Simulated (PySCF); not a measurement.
C3H3ClF4, SMILES ClC[C@H](C(F)(F)F)F. Atoms are numbered in the order given.

```xyz
11

F     -0.4210    -0.1867    -1.7647
C     -0.2768    -0.7735    -0.5350
C     -1.4647    -0.4761     0.3513
Cl    -1.7104     1.2698     0.6480
C      1.0822    -0.3512     0.0213
F      1.2048    -0.7914     1.2873
F      1.2604     0.9658     0.0088
F      2.0631    -0.9069    -0.7044
H     -0.2232    -1.8721    -0.6642
H     -1.3401    -0.9786     1.3208
H     -2.3706    -0.8576    -0.1404
```
Charge 0, spin multiplicity 1.

Geometry optimised at r2SCAN-D4/def2-SVP. The structure was generated by enumeration; whether it is a known compound was not checked. Other conformers were not sampled.

Two levels are set side by side: PBE/pcSseg-1 (PySCF) and PBE0/pcSseg-1 (PySCF). GIAO shifts against CFCl3 (¹⁹F), HCl (³⁵Cl), TMS (¹H), TMS (¹³C) at the same level; non-relativistic, no solvent, atoms listed together averaged. Without spin–orbit terms, shifts of atoms bonded to Cl or Br come out too high at both levels. Differences are taken from unrounded values.

| quantity | PBE0 |
|---|---|
| δ(¹⁹F) of F1 (ppm) | -233.8 |
| δ(¹³C) of C2 (ppm) | 91.2 |
| δ(¹³C) of C3 (ppm) | 48.9 |
| δ(³⁵Cl) of Cl4 (ppm) | 57.6 |
| δ(¹³C) of C5 (ppm) | 131.2 |
| δ(¹H) of H9 (ppm) | 4.85 |

### Question
What does PBE give, and how far is it from PBE0? (The exact figures need the calculation; the answer reports its results.)

### Answer

```
quantity                 PBE  PBE minus PBE0
--------------------  ------  --------------
δ(¹⁹F) of F1 (ppm)    -252.0           -18.2
δ(¹³C) of C2 (ppm)      94.6             3.4
δ(¹³C) of C3 (ppm)      51.4             2.5
δ(³⁵Cl) of Cl4 (ppm)    75.6            18.0
δ(¹³C) of C5 (ppm)     136.7             5.5
δ(¹H) of H9 (ppm)       4.96            0.11
```

Rough cost on one machine, each run with all the roots and properties that it gave: PBE0 against PBE within a factor of 2.
